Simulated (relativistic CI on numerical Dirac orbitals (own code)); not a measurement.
Energy levels of Ds LVII

Method of calculation: Dirac-Coulomb-Breit CI, separate exchange-only KLI orbitals for each configuration, QED by a radiative potential, unscaled Slater integrals (own radial code, finite nucleus).

Configurations in the expansion (outside the closed core [Ar] 3d10 4d10): 4s2.4p6.4f8, 4s2.4p6.4f7.5s, 4s2.4p5.4f9, 4s.4p6.4f9, 4p6.4f9.5s. Levels of other configurations are missing.

The lowest level is 4s2.4p6.4f8 5G_6, with 28 % of that term; Hund's rules for 4s2.4p6.4f8 give 7F with J = 6, of which the calculation keeps J, while another term leads.

```tsv
No.	Configuration	Term	J	E (cm⁻¹)	%	Next component (%)	jj configuration (%)
1	4s2.4p6.4f8	5G	6	0	28	27 3H	4f7/2^2 (95)
2	4s2.4p6.4f8	3F	4	15979	27	18 5D	4f7/2^2 (96)
3	4s2.4p6.4f8	3P	2	73869	24	21 3D	4f7/2^2 (92)
4	4s2.4p6.4f8	3P	0	163112	48	26 5D	4f7/2^2 (80)
5	4s2.4p6.4f8	7F	5	248748	31	30 5G	4f5/2^5 4f7/2^3 (94)
6	4s2.4p6.4f8	7F	6	252188	32	20 3K	4f5/2^5 4f7/2^3 (92)
7	4s2.4p6.4f8	5D	3	266917	22	22 7F	4f5/2^5 4f7/2^3 (95)
8	4s2.4p6.4f8	5D	4	289070	30	24 3H	4f5/2^5 4f7/2^3 (94)
9	4s2.4p6.4f8	3M	10	292465	41	27 5L	4f5/2^5 4f7/2^3 (98)
10	4s2.4p6.4f8	3I	7	301415	29	23 3K	4f5/2^5 4f7/2^3 (99)
11	4s2.4p6.4f8	5D	1	302823	38	22 7F	4f5/2^5 4f7/2^3 (92)
12	4s2.4p6.4f8	3K	8	320974	36	18 5I	4f5/2^5 4f7/2^3 (98)
13	4s2.4p6.4f8	3G	5	327207	25	17 3H	4f5/2^5 4f7/2^3 (97)
14	4s2.4p6.4f8	3L	9	330899	33	23 5K	4f5/2^5 4f7/2^3 (98)
15	4s2.4p6.4f8	3H	6	341557	32	21 3I	4f5/2^5 4f7/2^3 (98)
16	4s2.4p6.4f8	3H	5	343461	25	22 3G	4f5/2^5 4f7/2^3 (99)
17	4s2.4p6.4f8	3F	3	344798	21	19 3G	4f5/2^5 4f7/2^3 (96)
18	4s2.4p6.4f8	3I	7	357668	31	20 3K	4f5/2^5 4f7/2^3 (98)
19	4s2.4p6.4f8	3F	2	360165	38	21 5G	4f5/2^5 4f7/2^3 (93)
20	4s2.4p6.4f8	3P	2	384949	27	20 5P	4f5/2^5 4f7/2^3 (91)
21	4s2.4p6.4f8	5D	3	392649	25	19 3F	4f5/2^5 4f7/2^3 (95)
22	4s2.4p6.4f8	3F	4	394936	22	16 3G	4f5/2^5 4f7/2^3 (92)
23	4s2.4p6.4f8	3H	6	397360	27	21 5H	4f5/2^5 4f7/2^3 (94)
24	4s2.4p6.4f8	3H	4	401875	23	20 1G	4f5/2^5 4f7/2^3 (93)
25	4s2.4p6.4f8	3K	8	402677	35	20 3L	4f5/2^5 4f7/2^3 (95)
26	4s2.4p6.4f8	3F	2	410174	30	13 3P	4f5/2^5 4f7/2^3 (90)
27	4s2.4p6.4f8	3P	0	423860	46	29 5D	4f5/2^5 4f7/2^3 (71)
28	4s2.4p6.4f8	3H	5	425457	22	19 3I	4f5/2^5 4f7/2^3 (93)
29	4s2.4p6.4f8	3I	7	440850	33	21 3K	4f5/2^5 4f7/2^3 (97)
30	4s2.4p6.4f8	3D	1	443557	31	29 3P	4f5/2^5 4f7/2^3 (93)
31	4s2.4p6.4f8	3F	3	464537	34	19 1F	4f5/2^5 4f7/2^3 (94)
32	4s2.4p6.4f8	3D	1	487246	53	20 5D	4f5/2^5 4f7/2^3 (92)
33	4s2.4p6.4f8	3I	6	489236	25	21 1I	4f5/2^5 4f7/2^3 (84)
34	4s2.4p6.4f8	3H	4	502413	25	24 3G	4f5/2^5 4f7/2^3 (84)
35	4s2.4p6.4f8	7F	4	522057	40	14 5D	4f5/2^4 4f7/2^4 (85)
36	4s2.4p6.4f8	3F	2	526745	32	23 3D	4f5/2^5 4f7/2^3 (78)
37	4s2.4p6.4f8	3G	4	530822	34	17 1G	4f5/2^5 4f7/2^3 (85)
38	4s2.4p6.4f8	7F	6	537294	30	22 3H	4f5/2^4 4f7/2^4 (92)
39	4s2.4p6.4f8	3G	3	538272	29	25 3F	4f5/2^5 4f7/2^3 (86)
40	4s2.4p6.4f8	7F	2	541940	36	24 3P	4f5/2^4 4f7/2^4 (86)
41	4s2.4p6.4f8	7F	5	545004	38	16 3G	4f5/2^4 4f7/2^4 (84)
42	4s2.4p6.4f8	3H	5	547388	31	17 3G	4f5/2^5 4f7/2^3 (82)
43	4s2.4p6.4f8	7F	0	557274	44	22 1S	4f5/2^4 4f7/2^4 (91)
44	4s2.4p6.4f8	5H	7	567326	42	30 5L	4f5/2^4 4f7/2^4 (99)
45	4s2.4p6.4f8	5L	10	569011	43	29 3O	4f5/2^4 4f7/2^4 (98)
46	4s2.4p6.4f8	5L	9	574681	52	27 3M	4f5/2^4 4f7/2^4 (96)
47	4s2.4p6.4f8	5L	8	580591	41	28 3K	4f5/2^4 4f7/2^4 (97)
48	4s2.4p6.4f8	5D	3	583938	20	16 3F	4f5/2^4 4f7/2^4 (90)
49	4s2.4p6.4f8	5I	4	592531	26	18 5D	4f5/2^4 4f7/2^4 (95)
50	4s2.4p6.4f8	5H	6	594394	41	17 5I	4f5/2^4 4f7/2^4 (97)
51	4s2.4p6.4f8	3O	12	595996	63	37 1Q	4f5/2^4 4f7/2^4 (100)
52	4s2.4p6.4f8	3N	11	599052	55	45 3O	4f5/2^4 4f7/2^4 (100)
53	4s2.4p6.4f8	5F	5	607623	19	16 3I	4f5/2^4 4f7/2^4 (97)
54	4s2.4p6.4f8	5I	8	611659	29	25 1L	4f5/2^4 4f7/2^4 (98)
55	4s2.4p6.4f8	5K	9	612427	43	26 3N	4f5/2^4 4f7/2^4 (99)
56	4s2.4p6.4f8	5H	4	616068	21	19 3F	4f5/2^4 4f7/2^4 (93)
57	4s2.4p6.4f8	5I	7	621014	38	23 3K	4f5/2^4 4f7/2^4 (97)
58	4s2.4p6.4f8	5G	6	621042	23	20 3K	4f5/2^4 4f7/2^4 (97)
59	4s2.4p6.4f8	5G	2	626891	38	19 3P	4f5/2^4 4f7/2^4 (95)
60	4s2.4p6.4f8	5H	3	627180	29	20 3F	4f5/2^4 4f7/2^4 (95)
61	4s2.4p6.4f8	3M	10	629855	72	19 3N	4f5/2^4 4f7/2^4 (100)
62	4s2.4p6.4f8	5I	5	634054	24	20 3G	4f5/2^4 4f7/2^4 (96)
63	4s2.4p6.4f8	5D	1	636244	32	28 5P	4f5/2^4 4f7/2^4 (91)
64	4s2.4p6.4f8	5G	4	643575	24	18 5H	4f5/2^4 4f7/2^4 (97)
65	4s2.4p6.4f8	5F	1	645949	29	19 3P	4f5/2^4 4f7/2^4 (89)
66	4s2.4p6.4f8	5H	7	647568	35	21 3I	4f5/2^4 4f7/2^4 (99)
67	4s2.4p6.4f8	3K	8	647907	44	33 3L	4f5/2^4 4f7/2^4 (99)
68	4s2.4p6.4f8	5P	3	650726	23	21 5G	4f5/2^4 4f7/2^4 (92)
69	4s2.4p6.4f8	3I	6	654633	24	16 1I	4f5/2^4 4f7/2^4 (95)
70	4s2.4p6.4f8	3H	5	658681	27	21 5H	4f5/2^4 4f7/2^4 (94)
```

Energies count from the lowest computed level. Filled j subshells are mostly left out of the jj labels.

The mean weight of the leading LS term, summed over parents, in these 70 levels is 33 %, and that of the leading jj configuration (from the same eigenvectors) 93 %, so jj coupling describes them better and the LS labels are nominal.

At this charge energies of transitions that change n are usually good to better than 1 %, and those within a shell (Δn = 0) to a few per cent.

LS names give the leading component of a level, which can be under half, so a name can repeat, a term be missing and a line seem to break the LS rules.

Cost: the run behind this took 2.5 s on one thread (processor not recorded).
